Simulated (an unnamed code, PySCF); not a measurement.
Species: 4-fluoro-3-methyl-2H-oxete, C4H5FO (charge 0, singlet). 
Coordinates optimised at B3LYP-D3(BJ)/def2-TZVP (unnamed code):
```xyz
11

C      2.0730    -0.3381     0.2524
C      0.6025    -0.3348     0.0876
C     -0.3950     0.5299    -0.0761
F     -0.5644     1.8289    -0.1734
O     -1.4825    -0.2883    -0.1485
C     -0.4876    -1.3874     0.0291
H      2.3749    -0.7906     1.2015
H      2.4587     0.6817     0.2341
H      2.5705    -0.8960    -0.5463
H     -0.7114    -1.9295     0.9467
H     -0.5110    -2.0374    -0.8444
```
Charge 0, spin multiplicity 1.

Wanted: atomisation energy (electronic, to ground-state atoms), in kJ/mol. Correlated levels leave the core frozen unless marked. Open shells are spin-unrestricted. No spin-orbit coupling. Non-relativistic. The coupled-cluster limit lacks core correlation, which all-electron functionals hold. CBS(X,Y): correlation extrapolated as X^-3; Hartree-Fock from the larger set. [CCSD(T)-MP2]/basis is that difference in the basis named.

```json
[
 {"level": "HF/STO-3G", "program": "unnamed code", "atomisation energy (kJ/mol)": "3757.6", "rough core time": "-"},
 {"level": "HF/cc-pVQZ", "program": "unnamed code", "atomisation energy (kJ/mol)": "3273.7", "rough core time": "under 20 s"},
 {"level": "HF-D4/def2-TZVPD", "program": "PySCF + dftd4", "atomisation energy (kJ/mol)": "3339.1", "rough core time": "-"},
 {"level": "SVWN5/def2-TZVPD", "program": "unnamed code", "atomisation energy (kJ/mol)": "5473.2", "rough core time": "under 20 s"},
 {"level": "r2SCAN-D4/def2-TZVPD", "program": "unnamed code + dftd4", "atomisation energy (kJ/mol)": "4668.9", "rough core time": "under 20 s"},
 {"level": "B3LYP-D3(BJ)/def2-TZVPD", "program": "unnamed code + dftd3", "atomisation energy (kJ/mol)": "4631.6", "rough core time": "under 20 s"},
 {"level": "B3LYP-D4/def2-TZVPD", "program": "unnamed code + dftd4", "atomisation energy (kJ/mol)": "4630.3", "rough core time": "under 20 s"},
 {"level": "B3LYP/def2-TZVPD", "program": "unnamed code", "atomisation energy (kJ/mol)": "4599.4", "rough core time": "under 20 s"},
 {"level": "r2SCAN0-D4/def2-TZVPD", "program": "unnamed code + dftd4", "atomisation energy (kJ/mol)": "4568.1", "rough core time": "24 s"},
 {"level": "HSE06-D3(BJ)/def2-TZVPD", "program": "unnamed code + dftd3", "atomisation energy (kJ/mol)": "4701.0", "rough core time": "under 20 s"},
 {"level": "CAM-B3LYP-D4/def2-TZVPD", "program": "unnamed code + dftd4", "atomisation energy (kJ/mol)": "4658.0", "rough core time": "22 s"},
 {"level": "wB97X/def2-TZVPD", "program": "unnamed code", "atomisation energy (kJ/mol)": "4640.7", "rough core time": "22 s"},
 {"level": "B2GP-PLYP-D3(BJ)/def2-TZVPD", "program": "unnamed code + dftd3", "atomisation energy (kJ/mol)": "4584.3", "rough core time": "24 s"},
 {"level": "MP2/STO-3G", "program": "unnamed code", "atomisation energy (kJ/mol)": "4386.1", "rough core time": "-"},
 {"level": "MP2/cc-pVDZ", "program": "unnamed code", "atomisation energy (kJ/mol)": "4390.5", "rough core time": "-"},
 {"level": "RI-MP2/CBS(aug-cc-pVTZ,aug-cc-pVQZ)", "program": "unnamed code", "atomisation energy (kJ/mol)": "4770.2", "rough core time": "110 s"},
 {"level": "CCSD/6-31G", "program": "unnamed code", "atomisation energy (kJ/mol)": "3820.0", "rough core time": "-"},
 {"level": "CCSD/6-31G*", "program": "unnamed code", "atomisation energy (kJ/mol)": "4213.5", "rough core time": "-"},
 {"level": "CCSD(T)/cc-pVTZ", "program": "unnamed code", "atomisation energy (kJ/mol)": "4511.1", "rough core time": "4 min"},
 {"level": "RI-MP2/CBS(aug-cc-pVTZ,aug-cc-pVQZ)+[CCSD(T)-MP2]/aug-cc-pVDZ", "program": "unnamed code", "atomisation energy (kJ/mol)": "4627.6", "rough core time": "3 min"},
 {"level": "RI-MP2/CBS(cc-pVTZ,cc-pVQZ)+[CCSD(T)-MP2]/cc-pVTZ", "program": "unnamed code", "atomisation energy (kJ/mol)": "4634.6", "rough core time": "4 min"}
]
```

Core times are rough, on shared machines, summed over the molecules involved; a dash marks a level read off another run, or run on other hardware, by another program or under a memory cap.
